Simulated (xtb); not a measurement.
xtb input (GFN2-xTB):

```bash
xtb mol.xyz --gfn 2 --sp --chrg 1 --uhf 0
```
mol.xyz:
```
4

Ta     0.12825472    -0.15503597     0.18221722
O     -0.45903064    -1.45647767    -0.77966176
O      0.25772015     1.46155610    -0.85116494
O     -0.96901379     1.40962477    -0.03190546
```

End of the output:

```
         :::::::::::::::::::::::::::::::::::::::::::::::::::::
         ::                     SUMMARY                     ::
         :::::::::::::::::::::::::::::::::::::::::::::::::::::
         :: total energy             -13.455953393509 Eh    ::
         :: gradient norm              0.069709397826 Eh/a0 ::
         :: HOMO-LUMO gap              0.244418337797 eV    ::
         ::.................................................::
         :: SCC energy               -13.481301548107 Eh    ::
         :: -> isotropic ES            0.180827398095 Eh    ::
         :: -> anisotropic ES          0.008350785922 Eh    ::
         :: -> anisotropic XC         -0.009629288295 Eh    ::
         :: -> dispersion             -0.001696816141 Eh    ::
         :: repulsion energy           0.025348154598 Eh    ::
         :: add. restraining           0.000000000000 Eh    ::
         :: total charge               1.000000000002 e     ::
         :::::::::::::::::::::::::::::::::::::::::::::::::::::

           -------------------------------------------------
          |                Property Printout                |
           -------------------------------------------------

    * Orbital Energies and Occupations

         #    Occupation            Energy/Eh            Energy/eV
      -------------------------------------------------------------
         1        2.0000           -1.0284681             -27.9860
         2        2.0000           -0.9705672             -26.4105
Note: The following floating-point exceptions are signalling: IEEE_DENORMAL
normal termination of xtb
         3        2.0000           -0.9358399             -25.4655
         4        2.0000           -0.8626751             -23.4746
         5        2.0000           -0.8412159             -22.8907
         6        2.0000           -0.8156627             -22.1953
         7        2.0000           -0.7635741             -20.7779
         8        2.0000           -0.7623942             -20.7458
         9        2.0000           -0.7551502             -20.5487
        10        2.0000           -0.7234894             -19.6871
        11        1.9825           -0.7016865             -19.0939 (HOMO)
        12        0.0175           -0.6927043             -18.8494 (LUMO)
        13                         -0.6148922             -16.7321
        14                         -0.5991647             -16.3041
        15                         -0.5194650             -14.1354
        16                         -0.5174371             -14.0802
        17                         -0.4526985             -12.3186
        18                         -0.4368333             -11.8868
        19                         -0.2284950              -6.2177
        20                         -0.0296673              -0.8073
        21                          0.3497681               9.5177
      -------------------------------------------------------------
                  HL-Gap            0.0089822 Eh            0.2444 eV
             Fermi-level           -0.6971954 Eh          -18.9717 eV

     #   Z          covCN         q      C6AA      α(0)
     1  73 Ta       2.163     1.494   309.291    41.191
     2   8 O        0.722    -0.220    18.440     5.754
     3   8 O        1.604    -0.137    16.414     5.468
     4   8 O        1.604    -0.137    16.414     5.468

 Mol. C6AA /au·bohr⁶  :        862.502358
 Mol. C8AA /au·bohr⁸  :      82148.901400
 Mol. α(0) /au        :         57.880517

Wiberg/Mayer (AO) data.
largest (>0.10) Wiberg bond orders for each atom

 ---------------------------------------------------------------------------
     #   Z sym  total        # sym  WBO       # sym  WBO       # sym  WBO
 ---------------------------------------------------------------------------
     1  73 Ta   4.497 --     2 O    2.131     3 O    1.183     4 O    1.183
     2   8 O    2.496 --     1 Ta   2.131     3 O    0.183     4 O    0.183
     3   8 O    2.373 --     1 Ta   1.183     4 O    1.007     2 O    0.183
     4   8 O    2.373 --     1 Ta   1.183     3 O    1.007     2 O    0.183
 ---------------------------------------------------------------------------

Topologies differ in total number of bonds
Writing topology from bond orders to xtbtopo.mol

molecular dipole:
                 x           y           z       tot (Debye)
 q only:        0.737      -0.577       1.067
   full:        1.623      -0.511       2.397       7.471
molecular quadrupole (traceless):
                xx          xy          yy          xz          yz          zz
 q only:        1.536      -0.220      -2.944      -0.096      -0.616       1.408
  q+dip:        1.378      -0.743      -3.689       1.267      -1.378       2.311
   full:        2.744      -0.912      -5.440       0.132      -1.876       2.696

           -------------------------------------------------
          | TOTAL ENERGY              -13.455953393509 Eh   |
          | GRADIENT NORM               0.069709397826 Eh/α |
          | HOMO-LUMO GAP               0.244418337797 eV   |
           -------------------------------------------------

------------------------------------------------------------------------
------------------------------------------------------------------------
 total:
 SCF:
```

This state (charge 1, singlet) is run at the relaxed geometry of the species with charge 0 and multiplicity 2.
